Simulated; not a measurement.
Values are calculated unless marked as measured or tabulated.
The moscovium ion Mc39+, configuration [Xe] 4f14 5d8 (not the ground configuration).

Level of theory: scalar-relativistic Kohn-Sham, r2SCAN, spin-polarised, spherical densities, finite nucleus; open shells are filled with parallel spins first (spin-orbit coupling, left out, can overturn this in heavy ions); meta-GGA in the generalised Kohn-Sham scheme; Fermi nuclear charge, rms radius 6.1 fm (estimated from 0.836 A^(1/3) + 0.57 fm) (a radial shooting solver on a logarithmic mesh with Libxc functionals).

Energy parts (hartree):
part                        energy
total                  -49703.2223
kinetic                 67710.2802
electron-nucleus      -130415.9195
Hartree                 13663.9874
exchange-correlation     -661.5704

Orbitals (lengths in bohr, moments of r in powers of bohr; <r^-3> diverges for s and p1/2; r(max) is where P^2 peaks; r(90%) holds 90 % of the orbital's charge):
| orbital | occ. | eigenvalue (hartree) | r(90%) | <r^-3> | r(max) |
|---|---|---|---|---|---|
| 1s up | 1 | -7656.965 | 0.0179 | - | 0.004875 |
| 1s down | 1 | -7656.966 | 0.0179 | - | 0.004875 |
| 2s up | 1 | -1620.126 | 0.0621 | - | 0.03245 |
| 2s down | 1 | -1620.076 | 0.0621 | - | 0.03245 |
| 2p up | 3 | -1204.671 | 0.0662 | 132500 | 0.03069 |
| 2p down | 3 | -1204.622 | 0.0662 | 132500 | 0.03069 |
| 3s up | 1 | -472.6708 | 0.151 | - | 0.09451 |
| 3s down | 1 | -472.6564 | 0.151 | - | 0.09451 |
| 3p up | 3 | -361.9537 | 0.170 | 35460 | 0.1040 |
| 3p down | 3 | -361.9389 | 0.169 | 35450 | 0.1041 |
| 3d up | 5 | -298.5796 | 0.162 | 2971 | 0.08659 |
| 3d down | 5 | -298.5445 | 0.162 | 2971 | 0.08660 |
| 4s up | 1 | -169.7401 | 0.311 | - | 0.2093 |
| 4s down | 1 | -169.6973 | 0.311 | - | 0.2094 |
| 4p up | 3 | -133.5984 | 0.353 | 10600 | 0.2363 |
| 4p down | 3 | -133.5728 | 0.353 | 10600 | 0.2363 |
| 4d up | 5 | -109.2800 | 0.371 | 848.0 | 0.2388 |
| 4d down | 5 | -109.2443 | 0.371 | 847.6 | 0.2389 |
| 4f up | 7 | -87.54863 | 0.359 | 200.8 | 0.2001 |
| 4f down | 7 | -87.50783 | 0.359 | 200.8 | 0.2001 |
| 5s up | 1 | -76.45410 | 0.580 | - | 0.4102 |
| 5s down | 1 | -76.30251 | 0.580 | - | 0.4096 |
| 5p up | 3 | -63.44153 | 0.658 | 3510 | 0.4662 |
| 5p down | 3 | -63.24936 | 0.658 | 3521 | 0.4659 |
| 5d up | 5 | -53.58786 | 0.714 | 276.4 | 0.4997 |
| 5d down | 3 | -53.39048 | 0.714 | 276.8 | 0.4995 |

The highest occupied level is 5d down at -1452.8 eV. Spin moment in Bohr magnetons: 2. Summed over all electrons, <r^2> = 6.584 bohr^2, which gives a Langevin (diamagnetic) susceptibility term of -5.21 x 10^-6 cm^3/mol. The spin density at the nucleus is -351.2 e/bohr^3 (1s -9.7, 2s -175.7, 3s 117.2, 4s 215.4, 5s -498.4). The electron density at the nucleus is 5.38e+07 e/bohr^3 (large components only). The density falls to 0.001 e/bohr^3 at r = 1.23 bohr.

Timing: the run behind this took 0.33 s of wall time on one thread (processor not recorded).
